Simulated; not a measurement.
Np LXXII, 22 electrons, occupied as [Ar] 3d4. Calculated with a radial shooting solver on a logarithmic mesh with Libxc functionals: scalar-relativistic Kohn-Sham, LB94 model potential, spin-polarised, spherical densities, finite nucleus; open shells are filled with parallel spins first (spin-orbit coupling, left out, can overturn this in heavy ions); Fermi nuclear charge, rms radius 5.7436 fm.

Normalised radial functions P(r) = r R(r), r in bohr:

```
   r/bohr * 3s up, o 3p up, + 3d down (the largest magnitude, 3.05, reaches the edge; | marks zero, & curves that meet)
 0.001417                             &      *
 0.001759                             +o     *
 0.002183                             +o      *
 0.002688                             +o       *
 0.003336                             +o        *
  0.00414                             + o       *
 0.005138                             +  o      *
 0.006377                             +   o     *
 0.007914                             +    o   *
 0.009822                             +      &
  0.01209                             |+  *   o
  0.01501                             *+         o
  0.01863                         *   | +          o
  0.02312                    *        |  +           o
  0.02869               *             |    +          o
  0.03561             *               |       +      o
   0.0442              *              |          +o
  0.05441                    *        |     o         +
  0.06753                          o  |*                  +
  0.08382               o             |            *          +
    0.104       o                     |                      *  +
   0.1291   o                         |                        + *
   0.1602     o                       |                   +   *
   0.1989            o                |             + *
   0.2448                    o        |       +*
   0.3039                         o   |  &
   0.3771                            o|&
   0.4681                             &
```

3s up: eigenvalue -10660.8 eV, 2 radial nodes at r = 0.0153, 0.0664 bohr, <r> = 0.140 bohr, 90 % of the charge inside 0.204 bohr. 3p up: eigenvalue -9572.0 eV, 1 radial node at r = 0.0628 bohr, <r> = 0.142 bohr, 90 % of the charge inside 0.211 bohr. 3d down (empty): eigenvalue -8729.6 eV, 0 radial nodes, <r> = 0.127 bohr, 90 % of the charge inside 0.195 bohr.

Time and hardware: the calculation behind this took 0.27 s of wall time on one thread (processor not recorded).
